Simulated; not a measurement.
The numbers below are computed, except where a source is named.
All-electron atom: neutral einsteinium in [Rn] 5f11 7s2 (the NIST ground configuration). Level of theory: scalar-relativistic Kohn-Sham, r2SCAN, spin-unpolarised, spherical densities, finite nucleus; meta-GGA in the generalised Kohn-Sham scheme; Fermi nuclear charge, rms radius 5.85 fm (estimated from 0.836 A^(1/3) + 0.57 fm) (a radial shooting solver on a logarithmic mesh with Libxc functionals).

Local quantities along the radius. ELF = 1/(1 + alpha^2) is the electron localisation function; alpha = (tau - tau_W)/tau_unif compares the Pauli kinetic energy density with that of the uniform gas; s = |grad rho|/(2 (3 pi^2)^(1/3) rho^(4/3)) is the reduced gradient; r v_xc is r times the local exchange-correlation potential (hartree bohr, multiplicative part alone). tau is taken from the large components.

r (bohr)     ELF    alpha       s   r v_xc
0.0007001  1.000  0.01664   1.127  -0.1676
0.0008216  1.000  0.01794   1.039  -0.1811
0.0009719  1.000  0.01960  0.9590  -0.1975
0.001141   1.000  0.02154  0.8934  -0.2153
0.001338   0.999  0.02394  0.8377  -0.2354
0.001571   0.999  0.02696  0.7911  -0.2578
0.001843   0.999  0.03080  0.7531  -0.2826
0.002163   0.999  0.03580  0.7233  -0.3097
0.002538   0.998  0.04240  0.7011  -0.3392
0.002979   0.997  0.05135  0.6865  -0.3710
0.003524   0.996  0.06448  0.6791  -0.4066
0.004135   0.993  0.08246  0.6794  -0.4425
0.004853   0.988   0.1088  0.6869  -0.4804
0.005695   0.978   0.1486  0.7010  -0.5204
0.006683   0.958   0.2101  0.7204  -0.5628
0.007842   0.914   0.3073  0.7419  -0.6046
0.009203   0.825   0.4602  0.7584  -0.6308
0.0108     0.677   0.6905  0.7566  -0.6101
0.01278    0.494    1.011  0.7137  -0.5571
0.01499    0.371    1.302  0.6180  -0.5735
0.01759    0.336    1.407  0.4821  -0.6690
0.02065    0.391    1.247  0.3569  -0.6977
0.02423    0.519   0.9628  0.2899  -0.8194
0.02843    0.655   0.7259  0.2882  -0.9393
0.03337    0.735   0.6000  0.3314   -1.021
0.03916    0.741   0.5918  0.3963   -1.071
0.04632    0.652   0.7307  0.4599   -1.085
0.05436    0.486    1.028  0.4713   -1.032
0.06379    0.360    1.335  0.3860   -1.009
0.07485    0.382    1.273  0.2509   -1.070
0.08784    0.535   0.9315  0.1975   -1.328
0.1031     0.675   0.6938  0.2489   -1.490
0.121      0.692   0.6674  0.3511   -1.533
0.142      0.552   0.9007  0.4381   -1.425
0.1679     0.344    1.383  0.3874   -1.279
0.1971     0.356    1.345  0.2061   -1.365
0.2313     0.565   0.8775  0.1599   -1.697
0.2714     0.704   0.6480  0.2589   -1.867
0.3185     0.683   0.6816  0.4094   -1.787
0.3737     0.495    1.010  0.5383   -1.546
0.4386     0.301    1.523  0.4838   -1.395
0.5147     0.376    1.289  0.2838   -1.405
0.6088     0.597   0.8214  0.2681   -1.693
0.7145     0.631   0.7649  0.3690   -1.693
0.8384     0.538   0.9267  0.4605   -1.580
0.9839     0.447    1.112  0.4959   -1.488
1.155      0.444    1.118  0.5026   -1.450
1.355      0.497    1.006  0.5540   -1.421
1.59       0.514   0.9732  0.6807   -1.339
1.866      0.440    1.129  0.8724   -1.169
2.207      0.279    1.606   1.101  -0.9237
2.59       0.154    2.346   1.221  -0.7675
3.04       0.132    2.568   1.143  -0.7760
3.567      0.263    1.676   1.066  -0.9008
4.186      0.576   0.8578   1.222  -0.8081
4.912      0.821   0.4669   1.637  -0.7365
5.765      0.915   0.3039   2.373  -0.6425
6.765      0.939   0.2547   3.672  -0.4980
8.003      0.925   0.2853   6.266  -0.2431
9.391      0.849   0.4223   11.31   0.2268
11.02      0.594   0.8273   22.37   0.8960
12.93      0.181    2.130   49.14   0.7597

On this mesh the ELF has minima near r = 0.018, 0.064, 0.17, 0.44, 1.2, 3.0 bohr, which separate the shells, and maxima near 0.039 (0.74), 0.12 (0.69), 0.27 (0.70), 0.71 (0.63), 1.6 (0.51), 6.8 (0.94).

Self-consistent cycle (total energy in hartree, residual of the potential): 1: -33791.91694, 1e+01; 2: -33797.27939, 6e+00; 3: -33798.26245, 2e+00; 4: -33798.43533, 3e-01; 5: -33798.52287, 8e-02; 6: -33798.53448, 2e-02; 7: -33798.53586, 2e-03; 8: -33798.53582, 1e-03; 9: -33798.53584, 3e-04; 10: -33798.53584, 7e-05; 11: -33798.53584, 1e-05; 12: -33798.53584, 3e-07.

Timing: the calculation behind this took 0.17 s on one thread of Arm Neoverse V2. The host was shared with other jobs.
